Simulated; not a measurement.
Born–Oppenheimer molecular dynamics of ClGaH6Si (9 atoms, charge 0, multiplicity 1). It starts at the highest image of a converged band, a first-order saddle point between two minima.

Computed with RKS r2SCANh/def2-mTZVP.

```json
{
 "ensemble": "NVE (velocity Verlet)",
 "time step": "0.5 fs",
 "steps asked": "200",
 "starting velocities drawn for": "100 K",
 "seed": "11996"
}
```

Frames 2.5 fs apart, positions in Å.

Velocities at 65 fs (Å/ps):

```
Ga 1.09 -2.17 1.90
Si -2.48 -1.55 -2.08
H -6.46 -2.98 4.04
H -8.39 9.74 -9.91
H -9.28 33.47 -33.18
Cl 0.58 4.48 -0.62
H -0.63 0.13 0.46
H -4.19 -1.95 3.30
H 2.30 -2.76 -16.61
```

```xyz
9
Properties=species:S:1:pos:R:3 time_fs=65 energy_less_start_eV=-0.155 T=272
Ga -0.739 -0.563 -0.950
Si 0.565 -0.273 0.990
H 0.101 -0.986 -2.214
H -2.270 -0.356 -0.980
H 0.575 2.926 -1.258
Cl -0.507 2.237 -1.460
H 1.355 0.877 0.423
H -0.185 0.241 2.146
H 1.603 -1.219 1.500
9
Properties=species:S:1:pos:R:3 time_fs=67.5 energy_less_start_eV=-0.148 T=264
Ga -0.737 -0.568 -0.946
Si 0.559 -0.276 0.985
H 0.080 -0.994 -2.206
H -2.295 -0.330 -1.008
H 0.551 3.001 -1.339
Cl -0.506 2.249 -1.462
H 1.356 0.876 0.434
H -0.198 0.239 2.161
H 1.602 -1.230 1.455
9
Properties=species:S:1:pos:R:3 time_fs=70 energy_less_start_eV=-0.135 T=249
Ga -0.734 -0.574 -0.941
Si 0.554 -0.279 0.981
H 0.054 -1.006 -2.210
H -2.311 -0.305 -1.037
H 0.525 3.058 -1.417
Cl -0.505 2.261 -1.464
H 1.360 0.873 0.463
H -0.205 0.235 2.180
H 1.591 -1.252 1.406
9
Properties=species:S:1:pos:R:3 time_fs=72.5 energy_less_start_eV=-0.143 T=258
Ga -0.732 -0.580 -0.937
Si 0.550 -0.280 0.978
H 0.028 -1.024 -2.228
H -2.300 -0.283 -1.066
H 0.496 3.095 -1.491
Cl -0.505 2.274 -1.466
H 1.369 0.873 0.504
H -0.199 0.220 2.188
H 1.570 -1.289 1.358
9
Properties=species:S:1:pos:R:3 time_fs=75 energy_less_start_eV=-0.161 T=277
Ga -0.730 -0.586 -0.933
Si 0.547 -0.280 0.977
H 0.003 -1.047 -2.253
H -2.265 -0.266 -1.089
H 0.476 3.123 -1.561
Cl -0.505 2.287 -1.468
H 1.385 0.877 0.554
H -0.181 0.192 2.186
H 1.542 -1.337 1.315
9
Properties=species:S:1:pos:R:3 time_fs=77.5 energy_less_start_eV=-0.157 T=274
Ga -0.729 -0.592 -0.931
Si 0.544 -0.279 0.976
H -0.025 -1.074 -2.273
H -2.226 -0.251 -1.107
H 0.468 3.143 -1.629
Cl -0.505 2.300 -1.471
H 1.408 0.885 0.607
H -0.162 0.154 2.189
H 1.502 -1.391 1.277
9
Properties=species:S:1:pos:R:3 time_fs=80 energy_less_start_eV=-0.158 T=275
Ga -0.728 -0.598 -0.929
Si 0.544 -0.278 0.977
H -0.055 -1.103 -2.277
H -2.209 -0.233 -1.119
H 0.465 3.152 -1.694
Cl -0.506 2.314 -1.474
H 1.434 0.890 0.662
H -0.153 0.112 2.211
H 1.451 -1.442 1.244
9
Properties=species:S:1:pos:R:3 time_fs=82.5 energy_less_start_eV=-0.174 T=293
Ga -0.727 -0.604 -0.928
Si 0.545 -0.277 0.978
H -0.084 -1.134 -2.266
H -2.222 -0.211 -1.124
H 0.462 3.146 -1.755
Cl -0.508 2.328 -1.477
H 1.460 0.884 0.719
H -0.157 0.066 2.249
H 1.392 -1.487 1.217
9
Properties=species:S:1:pos:R:3 time_fs=85 energy_less_start_eV=-0.171 T=290
Ga -0.726 -0.610 -0.928
Si 0.548 -0.276 0.981
H -0.107 -1.171 -2.247
H -2.248 -0.191 -1.120
H 0.462 3.128 -1.814
Cl -0.509 2.343 -1.481
H 1.486 0.867 0.775
H -0.165 0.013 2.283
H 1.334 -1.524 1.196
9
Properties=species:S:1:pos:R:3 time_fs=87.5 energy_less_start_eV=-0.166 T=284
Ga -0.725 -0.616 -0.929
Si 0.552 -0.275 0.987
H -0.119 -1.218 -2.229
H -2.265 -0.178 -1.103
H 0.470 3.105 -1.873
Cl -0.512 2.358 -1.484
H 1.515 0.844 0.828
H -0.169 -0.044 2.294
H 1.284 -1.558 1.181
9
Properties=species:S:1:pos:R:3 time_fs=90 energy_less_start_eV=-0.177 T=296
Ga -0.726 -0.621 -0.930
Si 0.556 -0.274 0.994
H -0.120 -1.274 -2.216
H -2.259 -0.179 -1.075
H 0.486 3.076 -1.932
Cl -0.514 2.373 -1.488
H 1.552 0.819 0.877
H -0.171 -0.100 2.284
H 1.249 -1.587 1.171
9
Properties=species:S:1:pos:R:3 time_fs=92.5 energy_less_start_eV=-0.181 T=300
Ga -0.727 -0.625 -0.932
Si 0.560 -0.274 1.003
H -0.115 -1.336 -2.204
H -2.235 -0.191 -1.038
H 0.499 3.037 -1.986
Cl -0.517 2.388 -1.492
H 1.595 0.794 0.923
H -0.179 -0.146 2.267
H 1.228 -1.609 1.165
```

Of the whole run (100 fs, mean temperature of the second half 314 K): The conserved energy stayed within 0.023 meV per atom of its start (net change 0.0043 meV per atom), so the integration is sound. The kinetic energy rose, since the run started high on the potential surface and went downhill. It ends in pieces (ClH + GaH5Si), so much of that is their flight and rotation, not heat. A run of 0.1 ps of so small a system gives no equilibrium averages. The orbitals stay closed-shell, which can raise the energy where a bond breaks towards radicals; this wasn't checked here.

Run time: 12 min on 4 threads of Arm Neoverse N1, with other jobs on the host, peak memory 0.24 GiB.
